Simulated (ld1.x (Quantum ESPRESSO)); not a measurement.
Cutoff test, mendelevium, TM

ld1.x (Quantum ESPRESSO) 7.5 input, shortened:

```
&input
   title='Md', zed=101., rel=1, dft='PBE', iswitch=3,
   config='[Rn] 5f13 6d0 7s1 7p0'
 /
 &inputp
   pseudotype=2, tm=.true., lloc=0,
   nlcc=.true., new_core_ps=.true., rcore=1.25
 /
4
6P  2  1   6.00   0.00  2.60  2.60  0.0
6D  3  2   0.00   0.00  2.25  2.25  0.0
5F  4  3  13.00   0.00  1.20  1.20  0.0
6S  1  0   2.00   0.00  1.80  1.80  0.0
 &test
   configts(1)='5f13 6s2 6p6 6d0 7s1 7p0'
 /
```

Occupied shells without a wave of their own: 7s. They enter only through the test configuration that unscreens the potential, and ld1.x also counts them in the model core charge.

The pseudo-atom Hamiltonian at the reference potential is diagonalised in spherical Bessel functions j_l(qr) that vanish at 20 bohr, with q² up to the cutoff. All-electron valence levels (Ry): 6p -2.3670, 7p -0.3784, 6d -0.4485, 5f -0.9050, 6s -5.0701, 7s -0.7115.

Problem. How do the lowest levels (Ry) of each channel move with the cutoff, and are there ghosts?

Solution.

```csv
cutoff (Ry),p #1,p #2,d #1,f #1,f #2,s #1,s #2,Σ f·Δε (mRy)
8,-2.2831,-0.3693,-0.4281,-0.0705,0.0226,-4.8311,-0.7577,11853.4
15,-2.3665,-0.3847,-0.4481,-0.0709,0.0215,-4.9415,-0.7646,11120.5
21,-2.3667,-0.3850,-0.4483,-0.0711,0.0210,-5.0419,-0.7739,10906.9
35,-2.3670,-0.3851,-0.4485,-0.0714,0.0201,-5.0582,-0.7813,10860.9
50,-2.3670,-0.3852,-0.4485,-0.0718,0.0187,-5.0683,-0.7817,10834.8
60,-2.3670,-0.3852,-0.4485,-0.0726,0.0158,-5.0696,-0.7821,10821.1
90,-2.3670,-0.3852,-0.4485,-0.4534,-0.0678,-5.0700,-0.7823,5869.9
120,-2.3670,-0.3852,-0.4485,-0.8332,-0.0690,-5.0701,-0.7823,932.4
180,-2.3670,-0.3852,-0.4485,-0.9043,-0.0691,-5.0701,-0.7823,7.9
230,-2.3670,-0.3852,-0.4485,-0.9048,-0.0691,-5.0701,-0.7823,1.6
350,-2.3670,-0.3852,-0.4485,-0.9049,-0.0691,-5.0701,-0.7823,0.0
400,-2.3670,-0.3852,-0.4485,-0.9049,-0.0691,-5.0701,-0.7823,0.0
```

Result: no extra level below or beside the all-electron valence levels (p, d, f, s tested); 10 mRy is reached at 180 Ry and 1 mRy at 260 Ry.

The potential misses its own reference levels by up to 1.0 eV. ld1.x takes every shell without a wave as core, so the model core holds the 7s electrons as well and exchange and correlation see them twice. This cancels in the reference configuration, but the file is broken for other ones, and its errors say nothing about a proper core correction. 2 of 7 tests not solved or not reliable.

The run behind this took 2.7 s on one thread (processor not recorded).
